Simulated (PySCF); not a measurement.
Compound: (Me)3Ti-NH-SiH3, C₃H₁₃NSiTi (singlet state).
Bonds: Ti1–C2, Ti1–C3, Ti1–C4, Ti1–N5, N5–Si6. Hydrogens: H7, H8, H9 on C2; H10, H11, H12 on C3; H13, H14, H15 on C4; H16 on N5; H17, H18, H19 on Si6.

The closed-shell ground state was solved at several levels (PySCF, density fitting, gas phase, non-relativistic). Isolated species at its PBE0-D3(BJ)/def2-SVP geometry, gas phase.

| level | basis functions | total energy (Eh) | HOMO (eV) | LUMO (eV) | gap (eV) | dipole (D) |
| --- | --- | --- | --- | --- | --- | --- |
| PBE0/def2-SVPD | 242 | -1315.0144 | -7.43 | -1.48 | 5.95 | 1.06 |
| PBE/pcSseg-1 (pcSseg-2 on Ti) | 230 | -1315.2557 | -6.02 | -2.69 | 3.33 | 1.11 |
| PBE0/pcSseg-1 (pcSseg-2 on Ti) | 230 | -1315.3126 | -7.41 | -1.44 | 5.97 | 1.09 |

Q: What might B3LYP/pcSseg-1 (pcSseg-2 on Ti) (230 basis functions) give for the same quantities?

A: Total energy -1315.9218 Eh, HOMO -7.15 eV, LUMO -1.72 eV, gap 5.43 eV, dipole 1.10 D.

Q: Over all these levels, which gives the widest orbital gap and which the narrowest?

A: PBE0/pcSseg-1 (pcSseg-2 on Ti) (global hybrid, 25 % exact exchange) has the widest, 5.97 eV, and PBE/pcSseg-1 (pcSseg-2 on Ti) (GGA) the narrowest, 3.33 eV. The two share the basis. From the narrowest to the widest the HOMO moves by -1.39 eV and the LUMO by +1.25 eV.

Q: In the pcSseg-1 (pcSseg-2 on Ti) basis, how does the gap go with the fixed share of exact exchange?

A: PBE (0 %) 3.33 eV; B3LYP (20 %) 5.43 eV; PBE0 (25 %) 5.97 eV. Each rise in the share widens the gap here.

Q: How far do the dipole and the HOMO energy spread over the levels?

A: The dipole runs from 1.06 to 1.11 D (mean 1.09 D) and the HOMO from -7.43 to -6.02 eV.

Wall-clock times with 19 atoms in the input: B3LYP/pcSseg-1 Ti:pcSseg-2 NMR shielding, 1.9 min; PBE/pcSseg-1 Ti:pcSseg-2 NMR shielding, 2.8 min; PBE0/pcSseg-1 Ti:pcSseg-2 NMR shielding, 3.2 min; TDDFT PBE0/def2-SVPD, 3.2 min. They ran on one thread of Intel Xeon at 2.5 GHz. The times give a sense of scale, and aren't a controlled comparison. The hosts were shared with other jobs, which can slow a run.
